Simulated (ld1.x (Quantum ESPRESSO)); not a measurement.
V: TM pseudisation with PBEsol, scalar-relativistic reference atom.

| Quantity | Value |
| --- | --- |
| Element | vanadium (V) |
| Generator | ld1.x (Quantum ESPRESSO) 7.5 |
| Type | norm-conserving Troullier–Martins (Kleinman–Bylander form) |
| Functional | PBEsol |
| Relativity | scalar-relativistic |
| Frozen core | [Ar] |
| Valence charge | 5 |
| Reference configuration | 3d3 4s1 4p1 |
| Partial waves | 4s (bound): rc 2.05 bohr; 4p (bound): rc 3.75 bohr; 3d (bound): rc 1.65 bohr; 4f channel at -0.1 Ry: rc 2.90 bohr |
| Local potential | all-electron potential smoothed inside 2.85 bohr (lloc = -1) |
| Core correction | none |

All-electron outer shells of the reference configuration (PBEsol, scalar-relativistic, ld1.x):

```csv
shell,level (eV),outermost node (bohr),outermost maximum (bohr)
3s,-71.45,0.38,0.82
3p,-45.37,0.35,0.84
3d,-6.51,–,0.90
4s,-5.54,1.17,2.72
4p,-2.10,1.30,3.54
```

Calculated quality:

- Cutoffs needed: 80 Ry and 90 Ry (the cutoffs (Ry, on a coarse ladder) from which the occupation-weighted sum of valence levels, in a spherical-Bessel basis at the reference potential, stays within 10 and 1 mRy of its value at 400 Ry)
- Ghost test: no extra level below or beside the all-electron valence levels (s, p, d, f tested) (spherical-Bessel basis up to 400 Ry, 20 bohr box)
- Largest excitation error: -141 meV (all-electron minus pseudo) for 3d1 4s0 4p0, out of 7 test configurations

Generation and tests took about 4.9 s on one core of a shared server CPU.
